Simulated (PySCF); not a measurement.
## Assigning NMR signals

Structure with atom numbers: `[CH2:1]=[C:2]1[CH2:3][CH2:4][C@@:5]1([CH3:6])[NH2:7]` (H(Xn): hydrogen on atom n). Ha(C1) is cis to C3; Ha(C3), Ha(C4) are pro-R; Hb(C3), Hb(C4) are pro-S; Hb(C1) is trans to C3.

PySCF 2.14 calculation with geometry from GFN2-xTB and PBE0/pcSseg-1 with gauge-including orbitals; one conformer, no solvent model, no relativistic terms, equivalent nuclei averaged.

Referencing at the same level of theory: ¹³C (σ = 186.93 ppm), ¹H (σ = 31.72 ppm) against TMS.

Question: Assign these signals to the numbered atoms. ¹³C{¹H} NMR (computed): δ 172.8 (C), 110.1 (CH2), 59.7 (C), 34.4 (CH2), 29.1 (CH3), 24.4 (CH2).

Answer: 
| δ (ppm) | atoms | environment | reason |
| --- | --- | --- | --- |
| 172.8 | C2 | fully substituted alkene carbon | – |
| 110.1 | C1 | terminal =CH2 carbon | the olefinic region |
| 59.7 | C5 | allylic fully substituted sp3 carbon bonded to N | pulled downfield by the heteroatom |
| 34.4 | C4 | sp3 CH2 in a ring | a saturated carbon with 2 carbon neighbours and no heteroatom attached |
| 29.1 | C6 | methyl carbon | saturated and bonded to C and H only |
| 24.4 | C3 | allylic sp3 CH2 | saturated and bonded to C and H only |

Question: Assign these signals to the numbered atoms. ¹H NMR (400 MHz, computed): δ 5.28 (m, 1H), 5.18 (m, 1H), 2.57 (m, 1H), 2.55 (m, 1H), 2.01 (m, 1H), 1.88 (m, 1H), 1.19 (s, 3H), 1.05 (br s, 2H).

Answer: 
5.28 → Hb(C1), hydrogen on a terminal =CH2 carbon: attached to an sp2 carbon and in the plane of the double bond
5.18 → Ha(C1), hydrogen on a terminal =CH2 carbon
2.57 → Hb(C3), hydrogen on an allylic sp3 CH2: allylic position
2.55 → Ha(C3), hydrogen on an allylic sp3 CH2
2.01 → Hb(C4), hydrogen on an sp3 CH2 in a ring
1.88 → Ha(C4), hydrogen on an sp3 CH2 in a ring
1.19 → H(C6), hydrogen on a methyl carbon
1.05 → H(N7), hydrogen on an amine nitrogen: exchangeable; this is the value without hydrogen bonding to other molecules

Hb(C1) and Ha(C1); Hb(C3) and Ha(C3) lie closer than the usual error of such a calculation, so a measured spectrum could show them in the other order.

OH/NH shifts are gas-phase values; hydrogen bonding in solution moves them, usually downfield. Shifts are as computed. Against solution values, carbons near 30 ppm lie about +3 ppm off and those near 130 ppm about +5 ppm. Of 1211 compounds with measured shifts, 218 miss one by over three times the rms of a fit or turn the order of signals round; such compounds aren't used in these exercises. Multiplicities follow the n + 1 count of equivalent neighbours, as no J values were calculated; m marks all less simple cases, F and P coupling included.

Timing: the PBE0/pcSseg-1 NMR shielding run behind this (18 atoms in its input) needed 39 s of wall time on one thread (processor not recorded).
